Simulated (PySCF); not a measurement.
Predicted microwave data (PBE0/pcSseg-1 in PySCF (dipole) on a GFN2-xTB geometry, gas phase) for one isomer of C6H8FNO2:

- Rotational constants: A = 1383, B = 1064, C = 697.5 MHz
- Dipole components: |μa| = 0.73 D, |μb| = 4.31 D, |μc| = 1.64 D
- Inertial defect: -115.80 u·Å²
- κ: 0.07

Task: Which structure is it? (One computed conformer of each.)
A. `[NH2:1][C:2](=[O:3])[C:4]1=[CH:5][C@@H:6]([F:7])[CH2:8][O:9][CH2:10]1` with H–N1–C2–O3 2° and 173°, N1–C2–C4–C5 -40°, C4–C5–C6–F7 -113°, C5–C6–C8–O9 -39°, C6–C8–O9–C10 62°, C8–O9–C10–C4 -52°
B. `[CH3:1][O:2][CH2:3][C@@:4]1([C:5]#[N:6])[O:7][C@H:8]1[CH2:9][F:10]` with C1–O2–C3–C4 -172°, O2–C3–C4–C5 85°, O7–C8–C9–F10 -120°
C. `[CH3:1][C@@:2]1([F:3])[CH2:4][O:5][C@H:6]([C:7]#[N:8])[CH2:9][O:10]1` with C1–C2–C4–O5 172°, C2–C4–O5–C6 -53°, C4–O5–C6–C7 179°, O5–C6–C9–O10 -59°
D. `[CH3:1][O:2][CH2:3][C@@:4]1([C:5]#[N:6])[CH2:7][C@H:8]([F:9])[O:10]1` with C1–O2–C3–C4 -171°, O2–C3–C4–C5 -168°

Result: B. It is COC[C@@]1(C#N)O[C@H]1CF, an asymmetric top, point group C1. The candidates at the same level (rigid rotor, commonest isotopes):

```json
{"SMILES": "COC[C@@]1(C#N)O[C@H]1CF", "A (MHz)": "1383", "B (MHz)": "1064", "C (MHz)": "697.5", "μa (D)": "0.73", "μb (D)": "4.31", "μc (D)": "1.64", "Δ (u·Å²)": "-115.80", "point group": "C1", "rotor": "asymmetric top"}
{"SMILES": "NC(=O)C1=C[C@@H](F)COC1", "A (MHz)": "2476", "B (MHz)": "907.5", "C (MHz)": "720.7", "μa (D)": "0.16", "μb (D)": "2.48", "μc (D)": "0.72", "Δ (u·Å²)": "-59.79", "point group": "C1", "rotor": "asymmetric top"}
{"SMILES": "C[C@@]1(F)CO[C@H](C#N)CO1", "A (MHz)": "3287", "B (MHz)": "847.2", "C (MHz)": "797.1", "μa (D)": "3.65", "μb (D)": "0.14", "μc (D)": "2.71", "Δ (u·Å²)": "-116.29", "point group": "C1", "rotor": "near-prolate asymmetric top"}
{"SMILES": "COC[C@@]1(C#N)C[C@H](F)O1", "A (MHz)": "1787", "B (MHz)": "1026", "C (MHz)": "729.4", "μa (D)": "4.75", "μb (D)": "1.99", "μc (D)": "1.51", "Δ (u·Å²)": "-82.49", "point group": "C1", "rotor": "asymmetric top"}
```

`NC(=O)C1=C[C@@H](F)COC1` has A 79 % too high; `C[C@@]1(F)CO[C@H](C#N)CO1` has A 138 % too high; `COC[C@@]1(C#N)C[C@H](F)O1` has A 29 % too high. No structure here is proved a minimum.

Cost: 4 timed runs behind this (PBE0/pcSseg-1 NMR shielding; inputs of 18 atoms) took 28 to 42 s of wall time each, on one thread of Arm Neoverse V2 (where recorded). Some hosts were shared with other jobs.
